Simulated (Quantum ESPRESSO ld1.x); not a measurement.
The numbers below are computed, except where a source is named.
Cf LXXX, 19 electrons, occupied as [Ar] 3d1. Code: ld1.x of Quantum ESPRESSO 7.5. Model: Dirac Kohn-Sham, LDA (Slater exchange, VWN5 correlation), spin-unpolarised, spherical densities, point nucleus; open shells fill j = l - 1/2 first.

Spin-orbit splittings of the eigenvalues, e(l+1/2) - e(l-1/2), with zeta = 2 splitting/(2l+1) and mean radii in bohr:

shell  occ.  splitting (eV)  zeta (eV)  <r> j=l-1/2  <r> j=l+1/2
2p        6            5340       3560      0.04072      0.05157
3p        6            1420      946.7       0.1180       0.1348
3d        1           294.4      117.8       0.1145       0.1194
4p        0           551.3      367.5       0.2348       0.2577

Cost: the calculation behind this took 0.63 s of wall time on one thread (processor not recorded).
